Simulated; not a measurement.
Reaction (SMILES): [Cl][Cs] → [Cl][Cs] as doublet, charge -1 (an electron is taken up)

Wanted: adiabatic electron affinity (0 K, with zero-point energies), in eV. Positive where the reaction releases energy. Terms: STO-3G and 3-21G all-electron and non-relativistic; UHF or UKS for open shells; no spin-orbit coupling; def2 sets with scalar-relativistic core potentials past Kr. Ab initio and DFT rows: single points at B3LYP-D3(BJ) geometries, with unscaled harmonic terms from B3LYP/6-31G* (LANL2DZ past Ar) at its own minima. The spin state of an ion or metal species was assumed, not searched.

| species | coefficient | E at HF/3-21G, Eh | E at PBE/def2-TZVPD, Eh | zero-point energy, kcal/mol |
|---|---|---|---|---|
| [Cl][Cs] | +1 | -7987.92788 | -480.26861 | 0.27 |
| [Cl][Cs] as doublet, charge -1 | -1 | -7987.92240 | -480.28738 | 0.19 |

 1 Eh = 27.2114 eV and 1 eV = 23.0605 kcal/mol.

### Question
Work the quantity out at each level.

### Answer

- HF/3-21G: the sum of coefficient times E is -0.00548 Eh, or -0.149 eV; the thermal terms add 0.003. Result: -0.15 eV.
- PBE/def2-TZVPD: the sum of coefficient times E is 0.01877 Eh, or 0.511 eV; the thermal terms add 0.003. Result: 0.51 eV.
